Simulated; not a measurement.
Spin polarisation of the 5f6 shell in Pu. Start: [Rn] 5f(up 3, down 3) 7s2; electrons of 5f are moved from spin down to spin up, other shells keep equal spins. Calculated with a radial shooting solver on a logarithmic mesh with Libxc functionals: scalar-relativistic Kohn-Sham, BLYP, spin-polarised, spherical densities, finite nucleus; Fermi nuclear charge, rms radius of each element as measured or else 0.836 A^(1/3) + 0.57 fm.

moment (Bohr magnetons),E - E(0) (eV),e(5f up) (eV),e(5f down) (eV),7s down minus up (eV),6p down minus up (eV)
0,0.000,-1.767,-1.767,0.000,0.000
1,-0.123,-2.000,-1.508,0.056,0.385
2,-0.492,-2.206,-1.224,0.113,0.768
3,-1.105,-2.381,-0.915,0.170,1.148
4,-1.958,-2.521,-0.580,0.228,1.524
5,-3.046,-2.617,-0.215,0.288,1.895

At moment 5 the spin-polarisation energy is -3.046 eV and the 5f exchange splitting 2.402 eV, that is 0.480 eV per Bohr magneton; E = -I m^2/4 would give I = 0.487 eV.

Run times: 7 timed runs behind this took 0.28 to 0.35 s of wall time each (median 0.29 s), on one thread (processor not recorded).
